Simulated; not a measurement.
Reactions of `SB(Cl)Br`.

Program: an electronic-structure code. Geometries: PBE0-D4/def2-TZVP. ΔE: electronic, gas phase. CCSD(T)/CBS adds triple-zeta CCSD(T) − MP2 to the extrapolated MP2 energy (def2 sets, frozen cores). This one scheme is used for every species. Functionals use def2-TZVPP. For Br outer-core shells are correlated without core-valence functions, which leaves a few kJ/mol of doubt a bond. Scalar relativity is left out up to krypton. One conformer a species, not always the lowest.

```
                                                                    reaction  r2SCAN-D4 (kJ/mol)  MP2/CBS(def2) (kJ/mol)  CCSD/CBS(def2) (kJ/mol)  CCSD(T)/CBS(def2) (kJ/mol)
                                 `SB(Cl)Br` + `CCBNC` → `CCB(S)Br` + `CNBCl`                 -22                     -24                      -26                         -25
                                             `SB(Cl)Br` + H₂ → `ClBBr` + H₂S                  58                      62                       43                          50
                                        `SB(Cl)Br` + HCl → `ClB(Cl)Br` + H₂S                  -4                      -2                       -4                          -3
                                         `SB(Cl)Br` + NH₃ → `NB(Cl)Br` + H₂S                 -52                     -48                      -57                         -53
           `SB(Cl)Br` + `[SiH3]C[SiH2]C=S` → `S=CB(S)Cl` + `[SiH3]C[SiH2]Br`                 -38                     -38                      -40                         -38
                              `SB(Cl)Br` + `O[SiH3]` → `[SiH3]OB(S)Cl` + HBr                 -53                     -44                      -55                         -52
                                          `SB(Cl)Br` + NH₃ → `NB(S)Br` + HCl                 -32                     -30                      -37                         -34
                                 `SB(Cl)Br` + `CCCCF` → `FB(S)Cl` + `CCCCBr`                 -88                     -90                      -90                         -90
`SB(Cl)Br` + `[F][Al]([F])[O][SiH3]` → `[SiH3]OB(Cl)Br` + `[F][Al]([F])[SH]`                 -21                     -14                      -19                         -19
```

Largest T1 diagnostic: 0.015, for `S=CB(S)Cl`.

Wall times of runs on species here (2 to 15 atoms): PBE0-D4/def2-TZVPP single point (24 runs), 0.05 to 5.5 s each on 2 to 4 threads, plus one NVIDIA H100 GPU for one of the runs; r2SCAN-D4/def2-TZVPP single point (24 runs), 0.2 to 8.5 s each on 2 to 4 threads, plus one NVIDIA H100 GPU for one of the runs; CCSD(T)/def2-TZVPP single point (24 runs), 0.1 s to 14 min each on 2 to 4 threads, plus one NVIDIA H100 GPU for 3 of the runs; PBE0-D4/def2-TZVP vibrational analysis (21 runs), 0.15 s to 4.1 min each on 2 to 4 threads, plus one NVIDIA H100 GPU for one of the runs. They ran on various AMD EPYC and Arm Neoverse processors (where recorded). Some hosts and some GPUs were shared, and the program was a development build.
